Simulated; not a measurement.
The numbers below are computed, except where a source is named.
These are the eigenvalues of the occupied orbitals of an atom or ion with whole-number occupations (hartree). Code: a radial shooting solver on a logarithmic mesh with Libxc functionals. Model: non-relativistic Kohn-Sham, LB94 model potential, spin-polarised, spherical densities, point nucleus.

1s down: -3137.841
1s up: -3137.831
2s up: -596.6506
2s down: -596.5574
2p up: -578.2577
2p down: -578.2098
3s down: -200.3567
3s up: -200.3385
3p up: -191.7033
3p down: -191.6854
3d up: -175.7453
3d down: -175.6400
4s up: -93.66848
4s down: -93.33005
4p up: -89.78521
4p down: -89.45540
4d up: -82.86065

Which element is it, and in what charge state? The configuration may be excited. Open shells, if any, are filled with parallel spins first.

Answer. Z = 84, polonium, charge +44: Po44+ in [Kr] 4d4. The list shows which subshells hold electrons but not how many an open one holds; the 1s level, -3137.8 hartree, gives Z - s = 79.2 by -(Z - s)^2/2, which with screening narrows Z to a few neighbours, and the depths of the outer levels then fix element, charge and occupations together.

Time and hardware: the run behind this needed 0.1 s of wall time on one thread (processor not recorded).
